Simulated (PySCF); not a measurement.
Isomers of C6H15N, mass 101.120 u with the commonest isotopes. Method used: PBE0/def2-SVPD in PySCF (dipole) on a GFN2-xTB geometry, gas phase. One conformer each, none proved a minimum here; rigid rotors.

Question: Order these by rotational constant A, smallest first.
A. `[CH3:1][CH2:2][N:3]([CH3:4])[CH:5]([CH3:6])[CH3:7]` with C1–C2–N3–C4 80°, C2–N3–C5–C6 72°
B. `[CH3:1][NH:2][CH2:3][CH2:4][CH:5]([CH3:6])[CH3:7]` with C1–N2–C3–C4 -67°, N2–C3–C4–C5 -171°, C3–C4–C5–C6 -67°
C. `[CH3:1][NH:2][CH2:3][C:4]([CH3:5])([CH3:6])[CH3:7]` with C1–N2–C3–C4 176°
D. `[CH3:1][CH:2]([CH3:3])[CH2:4][CH2:5][CH2:6][NH2:7]` with C1–C2–C4–C5 -171°, C2–C4–C5–C6 176°, C4–C5–C6–N7 61°, C5–C6–N7–H -179° and 62° (isohexylamine)

Answer: A (3429 MHz), C (4184 MHz), D (4966 MHz), B (5214 MHz).

Question: Order these by rotational constant B, smallest first.
A. `[CH3:1][CH2:2][N:3]([CH3:4])[CH:5]([CH3:6])[CH3:7]` with C1–C2–N3–C4 80°, C2–N3–C5–C6 72°
B. `[CH3:1][CH:2]([CH3:3])[CH2:4][CH2:5][CH2:6][NH2:7]` with C1–C2–C4–C5 -171°, C2–C4–C5–C6 176°, C4–C5–C6–N7 61°, C5–C6–N7–H -179° and 62°
C. `[CH3:1][NH:2][CH2:3][C:4]([CH3:5])([CH3:6])[CH3:7]` with C1–N2–C3–C4 176° (n,2,2-trimethylpropan-1-amine)

Answer: B (1149 MHz), C (1489 MHz), A (1833 MHz).

Question: Order these by rotational constant C, smallest first.
A. `[CH3:1][CH:2]([CH3:3])[CH2:4][CH2:5][CH2:6][NH2:7]` with C1–C2–C4–C5 -171°, C2–C4–C5–C6 176°, C4–C5–C6–N7 61°, C5–C6–N7–H -179° and 62° (isohexylamine)
B. `[CH3:1][CH2:2][N:3]([CH3:4])[CH:5]([CH3:6])[CH3:7]` with C1–C2–N3–C4 80°, C2–N3–C5–C6 72° (methylethylisopropylamine)
C. `[CH3:1][NH:2][CH2:3][C:4]([CH3:5])([CH3:6])[CH3:7]` with C1–N2–C3–C4 176° (n,2,2-trimethylpropan-1-amine)

Answer: A (1091 MHz), C (1472 MHz), B (1555 MHz).

```csv
SMILES,point group,Ia (u·Å²),Ib (u·Å²),Ic (u·Å²),κ,μa (D),μb (D),μc (D)
CC(C)CCCN,C1,101.76,439.85,463.35,-0.97,1.00,0.67,0.49
CCN(C)C(C)C,C1,147.38,275.64,325.09,-0.70,0.32,0.26,0.40
CNCC(C)(C)C,–,120.80,339.33,343.36,-0.99,0.18,0.09,0.88
CNCCC(C)C,C1,96.93,443.66,471.42,-0.97,0.64,0.70,0.34
```

Cost: 4 timed runs behind this (TDDFT PBE0/def2-SVPD; inputs of 22 atoms) took 49 to 94 s of wall time each, on one thread of various Arm Neoverse processors. The hosts were shared, so the times are rough.
